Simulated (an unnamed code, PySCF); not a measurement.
CH8ClNSi2, SMILES C[Si@@H](Cl)N[SiH3]. Atoms are numbered in the order given.

```xyz
13

C      1.3008    -0.9484     1.3795
Si     0.6997     0.5260     0.4179
Cl     1.4483     0.3321    -1.5232
N     -1.0257     0.6408     0.4220
Si    -2.2246    -0.6075     0.1908
H      0.9504    -1.8869     0.9249
H      0.9408    -0.9058     2.4189
H      2.4010    -0.9673     1.3864
H      1.2303     1.8158     0.9374
H     -1.3729     1.5923     0.3227
H     -1.5511    -1.9203     0.4056
H     -2.8272    -0.5878    -1.1780
H     -3.3370    -0.4506     1.1771
```

Geometry optimised at PBE0-D3(BJ)/def2-SVP. The structure was generated by enumeration; whether it is a known compound was not checked. The values are those of a single conformer.

Two levels are set side by side: PBE-D3(BJ)/def2-SVP (unnamed code) and PBE0-D3(BJ)/def2-SVP (unnamed code). Each level has its own optimised geometry; the coordinates shown are those of the second. Frequencies come from the Hessian of PySCF at each geometry. Differences are taken from unrounded values.

```json
[
 {"quantity": "mean bond length (Å)", "PBE0-D3(BJ)": "1.476"},
 {"quantity": "bond C1–Si2 (Å)", "PBE0-D3(BJ)": "1.860"},
 {"quantity": "bond Si2–Cl3 (Å)", "PBE0-D3(BJ)": "2.089"},
 {"quantity": "bond Si2–N4 (Å)", "PBE0-D3(BJ)": "1.729"},
 {"quantity": "bond N4–Si5 (Å)", "PBE0-D3(BJ)": "1.746"},
 {"quantity": "bond C1–H6 (Å)", "PBE0-D3(BJ)": "1.100"},
 {"quantity": "bond C1–H7 (Å)", "PBE0-D3(BJ)": "1.101"},
 {"quantity": "bond C1–H8 (Å)", "PBE0-D3(BJ)": "1.100"},
 {"quantity": "bond Si2–H9 (Å)", "PBE0-D3(BJ)": "1.488"},
 {"quantity": "bond N4–H10 (Å)", "PBE0-D3(BJ)": "1.018"},
 {"quantity": "bond Si5–H11 (Å)", "PBE0-D3(BJ)": "1.491"},
 {"quantity": "bond Si5–H12 (Å)", "PBE0-D3(BJ)": "1.496"},
 {"quantity": "bond Si5–H13 (Å)", "PBE0-D3(BJ)": "1.495"},
 {"quantity": "highest harmonic wavenumber (cm⁻¹)", "PBE0-D3(BJ)": "3609"},
 {"quantity": "mean harmonic wavenumber (cm⁻¹)", "PBE0-D3(BJ)": "1190"},
 {"quantity": "zero-point energy (kcal/mol)", "PBE0-D3(BJ)": "56.14"}
]
```

Q: What does PBE-D3(BJ) give, and how far is it from PBE0-D3(BJ)? (The exact figures need the calculation; the answer reports its results.)

A: 
| quantity | PBE-D3(BJ) | PBE-D3(BJ) minus PBE0-D3(BJ) |
|---|---|---|
| mean bond length (Å) | 1.487 | 0.011 |
| bond C1–Si2 (Å) | 1.872 | 0.012 |
| bond Si2–Cl3 (Å) | 2.105 | 0.015 |
| bond Si2–N4 (Å) | 1.744 | 0.014 |
| bond N4–Si5 (Å) | 1.760 | 0.013 |
| bond C1–H6 (Å) | 1.108 | 0.008 |
| bond C1–H7 (Å) | 1.109 | 0.008 |
| bond C1–H8 (Å) | 1.108 | 0.008 |
| bond Si2–H9 (Å) | 1.500 | 0.011 |
| bond N4–H10 (Å) | 1.026 | 0.009 |
| bond Si5–H11 (Å) | 1.501 | 0.010 |
| bond Si5–H12 (Å) | 1.507 | 0.011 |
| bond Si5–H13 (Å) | 1.506 | 0.011 |
| highest harmonic wavenumber (cm⁻¹) | 3491 | -117 |
| mean harmonic wavenumber (cm⁻¹) | 1152 | -38 |
| zero-point energy (kcal/mol) | 54.34 | -1.80 |

GGA bonds tend to be longer and softer than those of functionals with exact exchange. Differences between two approximate levels are no errors against the true value.
